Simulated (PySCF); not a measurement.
# $^{29}$Si chemical shifts

Theory: geometry: GFN2-xTB, NMR shieldings at PBE0/pcSseg-1/GIAO, in PySCF (one conformer, in vacuum, non-relativistic Hamiltonian, equivalent nuclei averaged).

Shieldings were converted by a linear fit to measured shifts: $^{29}$Si: δ = 279.94 − 0.822σ (rms 8.9 ppm, 72 shifts, 25.8 ppm with the 6 outliers that the fit left out vs TMS, solution or neat liquid). A few per cent of atoms miss by over 2 rms, more outside the fitted compound classes.

Question: Give the $^{29}$Si shifts of `C[Si@@H]1[SiH2][SiH2][SiH2][Si@H]1CF`, `CC[Si@@H]1[SiH2][SiH2][SiH2][Si@@H]1F`, `CC1=C(F)CO[SiH2]O1`.

Answer: 
```json
{"compound": "[CH3:1][Si@@H:2]1[SiH2:3][SiH2:4][SiH2:5][Si@H:6]1[CH2:7][F:8]", "environment": "Si6: silicon bonded to C, 2 Si, H, in a 5-membered ring", "δ (ppm)": "-62.2"}
{"compound": "[CH3:1][Si@@H:2]1[SiH2:3][SiH2:4][SiH2:5][Si@H:6]1[CH2:7][F:8]", "environment": "Si2: silicon bonded to C, 2 Si, H, in a 5-membered ring", "δ (ppm)": "-64.9"}
{"compound": "[CH3:1][Si@@H:2]1[SiH2:3][SiH2:4][SiH2:5][Si@H:6]1[CH2:7][F:8]", "environment": "Si3: silicon bonded to 2 Si, 2 H, in a 5-membered ring", "δ (ppm)": "-103.2"}
{"compound": "[CH3:1][Si@@H:2]1[SiH2:3][SiH2:4][SiH2:5][Si@H:6]1[CH2:7][F:8]", "environment": "Si5: silicon bonded to 2 Si, 2 H, in a 5-membered ring", "δ (ppm)": "-107.0"}
{"compound": "[CH3:1][Si@@H:2]1[SiH2:3][SiH2:4][SiH2:5][Si@H:6]1[CH2:7][F:8]", "environment": "Si4: silicon bonded to 2 Si, 2 H, in a 5-membered ring", "δ (ppm)": "-107.9"}
{"compound": "[CH3:1][CH2:2][Si@@H:3]1[SiH2:4][SiH2:5][SiH2:6][Si@@H:7]1[F:8]", "environment": "Si7: silicon bonded to F, 2 Si, H, in a 5-membered ring", "δ (ppm)": "32.3"}
{"compound": "[CH3:1][CH2:2][Si@@H:3]1[SiH2:4][SiH2:5][SiH2:6][Si@@H:7]1[F:8]", "environment": "Si3: silicon bonded to C, 2 Si, H, in a 5-membered ring", "δ (ppm)": "-67.0"}
{"compound": "[CH3:1][CH2:2][Si@@H:3]1[SiH2:4][SiH2:5][SiH2:6][Si@@H:7]1[F:8]", "environment": "Si6: silicon bonded to 2 Si, 2 H, in a 5-membered ring", "δ (ppm)": "-108.3"}
{"compound": "[CH3:1][CH2:2][Si@@H:3]1[SiH2:4][SiH2:5][SiH2:6][Si@@H:7]1[F:8]", "environment": "Si4: silicon bonded to 2 Si, 2 H, in a 5-membered ring", "δ (ppm)": "-108.7"}
{"compound": "[CH3:1][CH2:2][Si@@H:3]1[SiH2:4][SiH2:5][SiH2:6][Si@@H:7]1[F:8]", "environment": "Si5: silicon bonded to 2 Si, 2 H, in a 5-membered ring", "δ (ppm)": "-108.8"}
{"compound": "CC1=C(F)CO[SiH2]O1", "environment": "silicon bonded to 2 O, 2 H, in a 6-membered ring", "δ (ppm)": "-31.9"}
```

Question: Match the shifts -9.2, -21.0, -33.5, -60.9, -88.6, -99.4 ppm to `CN[SiH2]F`, `C=C[SiH]1CCCCC1`, `C=C[C@@]1(CC)[SiH2][C@@H]1C`, `O=C1C[SiH2]O[C@@H]1CF`, `CO[C@@]1(F)[SiH2][C@H]1C=O`, `C=C(C=C(C)C)C[SiH3]`.

Answer: -9.2: O=C1C[SiH2]O[C@@H]1CF (silicon bonded to C, O, 2 H, in a 5-membered ring); -21.0: CN[SiH2]F (silicon bonded to F, N, 2 H); -33.5: C=C[SiH]1CCCCC1 (silicon bonded to 3 C, H, in a 6-membered ring); -60.9: C=C(C=C(C)C)C[SiH3] (silicon bonded to C, 3 H); -88.6: CO[C@@]1(F)[SiH2][C@H]1C=O (silicon bonded to 2 C, 2 H, in a 3-membered ring); -99.4: C=C[C@@]1(CC)[SiH2][C@@H]1C (silicon bonded to 2 C, 2 H, in a 3-membered ring).

Run times: 9 timed runs behind this (PBE0/pcSseg-1 NMR shielding; inputs of 10 to 22 atoms) took 5.1 s to 2.3 min of wall time each (median 66 s), on one thread of various AMD EPYC, Arm Neoverse and Intel Xeon processors (where recorded). Some hosts were shared with other jobs, which can slow a run.
